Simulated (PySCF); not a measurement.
3-methylideneoxolane (C₅H₈O), SMILES C1C(CCO1)=C. Atoms are numbered in the order given.

```xyz
14

C      2.1361    -0.4037    -0.0299
C      0.8230    -0.1818    -0.0725
C     -0.2877    -1.1829     0.1101
C     -1.4554    -0.2705     0.4744
O     -1.2412     0.8975    -0.2803
C      0.1421     1.1553    -0.2837
H      2.8564     0.4070    -0.1739
H      2.5401    -1.4037     0.1482
H     -0.0611    -1.9504     0.8637
H     -0.4944    -1.6916    -0.8474
H     -2.4438    -0.6751     0.2133
H     -1.4489    -0.0503     1.5623
H      0.4219     1.8581     0.5280
H      0.4110     1.6284    -1.2420
```
Charge 0, spin multiplicity 1.

The structure is a stationary point at PBE0-D3(BJ)/def2-SVP. The values are those of a single conformer.

Calculation: PySCF with PBE/def2-TZVP.

ESP charges are fitted to the potential on shells at 1.4 to 2.0 van der Waals radii. Atomic charges (e):

| atom | meta-Löwdin | ESP fit | Löwdin | IAO | Mulliken |
|---|---|---|---|---|---|
| C1 | ___ | -0.78 | -0.20 | -0.35 | -0.30 |
| C2 | ___ | 0.39 | -0.21 | 0.01 | -0.02 |
| C3 | -0.24 | -0.31 | -0.22 | -0.30 | -0.14 |
| C4 | -0.01 | 0.07 | -0.33 | -0.06 | -0.05 |
| O5 | -0.37 | -0.35 | 0.19 | -0.38 | -0.25 |
| C6 | ___ | 0.02 | -0.29 | -0.08 | -0.03 |
| H7 | 0.12 | 0.23 | 0.13 | 0.15 | 0.11 |
| H8 | 0.12 | 0.25 | 0.13 | 0.15 | 0.11 |
| H9 | ___ | 0.11 | 0.14 | 0.15 | 0.11 |
| H10 | ___ | 0.12 | 0.15 | 0.16 | 0.10 |
| H11 | 0.12 | 0.08 | 0.13 | 0.15 | 0.10 |
| H12 | 0.09 | 0.05 | 0.12 | 0.11 | 0.07 |
| H13 | ___ | 0.06 | 0.13 | 0.13 | 0.08 |
| H14 | ___ | 0.08 | 0.14 | 0.16 | 0.11 |

**Question.** Fill in the missing entries. (An estimate is asked for; the answer gives what the named calculation found.)

**Answer.** 
- C1, meta-Löwdin: -0.30
- C2, meta-Löwdin: 0.02
- C6, meta-Löwdin: -0.03
- H9, meta-Löwdin: 0.12
- H10, meta-Löwdin: 0.13
- H13, meta-Löwdin: 0.10
- H14, meta-Löwdin: 0.13

**Question.** Give the Mayer and Wiberg (Löwdin basis) orders of the bonds. (Estimate from the structure and the level; the computed values follow.)

**Answer.** 
```
bond    Mayer  Wiberg
------  -----  ------
C1–C2    1.84    2.08
C2–C3    1.02    1.14
C3–C4    1.05    1.21
C4–O5    1.03    1.48
C2–C6    1.01    1.14
O5–C6    1.06    1.48
C1–H7    0.95    0.88
C1–H8    0.95    0.88
C3–H9    0.93    0.84
C3–H10   0.91    0.83
C4–H11   0.94    0.88
C4–H12   0.95    0.87
C6–H13   0.93    0.86
C6–H14   0.93    0.87
```
